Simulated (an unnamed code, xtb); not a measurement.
Stretching the Si4–H5 bond in BeH4OSi (SMILES [BeH][O][SiH3]) (multiplicity 1 held, fragments rigid). Energies count from the point at 1.481 Å.
Geometry at that point (charge 0, multiplicity 1):
```xyz
7

Be    -1.573    -0.931     1.032
H     -2.566    -1.518     1.683
O     -0.522    -0.309     0.342
Si     0.700     0.414    -0.459
H      0.790    -0.130    -1.834
H      1.979     0.166     0.246
H      0.460     1.874    -0.530
```

```
level                                      energy at R = 4.740 Å (eV)  cost
-----------------------------------------  --------------------------  ----
GFN2-xTB                                                        4.446     -
R-HF/cc-pV(D+d)Z                                                7.576     -
U-HF/cc-pV(D+d)Z                                                3.387     -
R-MP2/cc-pV(D+d)Z                                               5.511     -
U-MP2/cc-pV(D+d)Z                                               3.968     -
R-SCS-MP2/cc-pV(D+d)Z                                           5.171     -
U-SCS-MP2/cc-pV(D+d)Z                                           4.080     -
R-CCSD/cc-pV(D+d)Z                                              4.518     -
U-CCSD/cc-pV(D+d)Z                                              4.090     -
R-CCSD(T)/cc-pV(D+d)Z                                           3.603     -
U-CCSD(T)/cc-pV(D+d)Z                                           4.090     -
CASSCF(2,2)/cc-pV(D+d)Z                                         3.769     -
SC-NEVPT2 on CASSCF(2,2)/cc-pV(D+d)Z                            3.937    ×1
FIC-NEVPT4(SD) on CASSCF(2,2)/cc-pV(D+d)Z                       4.071    ×1
FIC-MRCISD on CASSCF(2,2)/cc-pV(D+d)Z                           4.055     -
FIC-MRCISD+Q on CASSCF(2,2)/cc-pV(D+d)Z                         4.093    ×1
```

The rows run from 3.387 (U-HF/cc-pV(D+d)Z) to 7.576 eV (R-HF/cc-pV(D+d)Z). In cc-pV(D+d)Z the value moves R-HF 7.576, R-MP2 5.511, R-CCSD 4.518, R-CCSD(T) 3.603, a shift of -3.973 from R-HF to R-CCSD(T). At this stretch restricted coupled cluster breaks down: R-CCSD ends too high and R-CCSD(T) too low beside U-CCSD(T) (4.090 eV) and FIC-MRCISD+Q (4.093 eV), which is a failure of the method on a closed-shell reference and not the bond's true energy.

R- and RO- levels are restricted; in cc, def2 and unpolarised 6-31G sets they are followed outwards from rest. Unrestricted levels (U-) break spin symmetry where that is lower. Active spaces are followed from a long bond inwards. Curves can end on different states.

Cores are frozen in the correlated methods.

Doubts at one or more of the structures used: a restricted determinant that unrestricted orbitals would lower (R-HF/cc-pV(D+d)Z, R-MP2/cc-pV(D+d)Z, R-SCS-MP2/cc-pV(D+d)Z, R-CCSD/cc-pV(D+d)Z, R-CCSD(T)/cc-pV(D+d)Z); a spin-contaminated determinant (U-HF/cc-pV(D+d)Z, U-MP2/cc-pV(D+d)Z, U-SCS-MP2/cc-pV(D+d)Z, U-CCSD/cc-pV(D+d)Z, U-CCSD(T)/cc-pV(D+d)Z); other coupled-cluster roots lie near (R-CCSD/cc-pV(D+d)Z, R-CCSD(T)/cc-pV(D+d)Z); T1 above 0.05 (R-CCSD/cc-pV(D+d)Z, R-CCSD(T)/cc-pV(D+d)Z).

Run with the unnamed code (Gaussian basis) for Hartree–Fock, density functionals and correlated methods; xtb for the GFN methods.  The GFN methods have no spin term and hold the electronic entropy of 300 K.

Costs are rough ratios of core time to FIC-NEVPT4(SD) on CASSCF(2,2)/cc-pV(D+d)Z (about 2.9 s over the structures, on one shared machine); a dash marks a level with no comparable run of its own.

The unnamed code is a first-principles code.
